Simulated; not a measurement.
Excited configurations of neutral plutonium: one electron is placed in a higher orbital outside [Rn] 5f6 7s1. The ground configuration is [Rn] 5f6 7s2. Method: Dirac Kohn-Sham, PBEsol, spin-unpolarised, spherical densities, point nucleus; open shells fill j = l - 1/2 first; computed with a radial shooting solver on a logarithmic mesh with Libxc functionals. Excitation = E - E(ground); binding = E(ion) - E, where the ion is the core of charge +1; n* = 1/sqrt(2 binding) in atomic units, and the quantum defect is n - n*.

outer orbital  excitation (eV)  binding (eV)     n*  quantum defect  eigenvalue (eV)  <r> (bohr)
6d3/2                    2.357         3.982  1.848           4.152           -1.214       3.719
6f5/2                    5.424         0.915  3.856           2.144           -0.424       17.10
7p1/2                    2.579         3.760  1.902           5.098           -1.902       5.384
7f5/2                    5.703         0.636  4.624           2.376           -0.361       28.94

Estimate the row for 7d3/2.

Answer. excitation (eV) 4.904; binding (eV) 1.435; n* 3.079; quantum defect 3.921; eigenvalue (eV) -0.710; <r> (bohr) 11.94. The Delta-SCF ionisation energy is 6.339 eV (NIST Atomic Spectra Database: 6.026 eV, measured). Self-interaction in the functional shifts the binding energies and quantum defects, so they are the method's values and not measured ones. Spin polarisation and multiplet splitting are left out, so open shells lie too high by an amount that depends on their filling.

Beside tabulated values, note that spin-unpolarised runs miss the spin-polarisation part of the exchange energy of open shells.

Cost: 7 timed runs behind this took 0.22 to 0.3 s of wall time each (median 0.24 s), on one thread (processor not recorded).
